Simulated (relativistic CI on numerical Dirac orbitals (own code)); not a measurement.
Radial Dirac CI calculation of Mt23+.

Command:

```sh
python run_levels.py task.json out
```

Input:

```
atom Mt  Z=109  charge=23  electrons=86
nucleus A=277  rms_radius_fm=6.0196
hamiltonian dirac-coulomb  breit=on  qed=on  c_scale=0.8
orbitals kli  potential=per-configuration
slater_scale 1
correlation none
mixing on
grid step=0.0125 r_max=10.8
scf mixing=0.4 start=green max_iterations=150 tolerance=2e-08 node_fill=0.05
configurations
  [Xe] 4f14 5d10 5f6 6s2
end
```

Output:

```
SCF 1: [Xe] 4f14 5d10 5f6 6s2
 iter      energy (Ha)   residual   last orbital (Ha)
    1    -50418.659668   9.88e+00    -46.09136
    2    -50983.248408   4.95e+00    -33.91072
    3    -51121.131656   5.04e-01    -25.81374
    4    -51123.497947   4.22e-01    -26.04191
    5    -51124.151117   3.72e-02    -25.37935
    6    -51124.149032   6.35e-03    -25.35208
    7    -51124.149764   1.49e-03    -25.33003
    8    -51124.149958   2.04e-04    -25.33217
    9    -51124.149916   9.93e-06    -25.33187
   10    -51124.149914   3.80e-07    -25.33184
   11    -51124.149914   2.21e-07    -25.33184
   12    -51124.149914   1.87e-09    -25.33184
orbital energies (Ha): 5s -55.7048  5p1/2 -52.5309  5p3/2 -34.2958  5d3/2 -28.6539  5d5/2 -27.0233  6s -25.3318  5f5/2 -20.4973  5f7/2 -20.1318
configuration averages (Ha): Dirac-Coulomb, Breit, QED
  5f6                         -51124.149914  151.957937  149.006564
levels: no., configuration, term, J, E (cm-1), weight
   1 5f6                    3P   0                0.0  0.42
   2 5f6                    5D   1            48496.4  0.53
   3 5f6                    7F   2            73253.6  0.33
   4 5f6                    3H   6            78797.7  0.20
   5 5f6                    7F   3            84640.3  0.24
   6 5f6                    7F   4            92616.8  0.18
   7 5f6                    5G   5            94859.1  0.18
   8 5f6                    7F   0           108024.0  0.58
   9 5f6                    7F   2           116585.5  0.22
  10 5f6                    5G   6           124367.5  0.27
  11 5f6                    7F   3           125827.4  0.36
  12 5f6                    7F   1           130826.7  0.34
  13 5f6                    7F   4           133573.7  0.35
  14 5f6                    5L   7           136282.2  0.31
lowest total energy -50824.435127 Ha
end: converged
```

Against the reference input this run has: speed of light × 0.8. The reference run ends at -43610.809657 Ha with Breit and QED terms. With a changed speed of light or nuclear radius the levels are not those of the real ion, and the QED model is not rescaled.
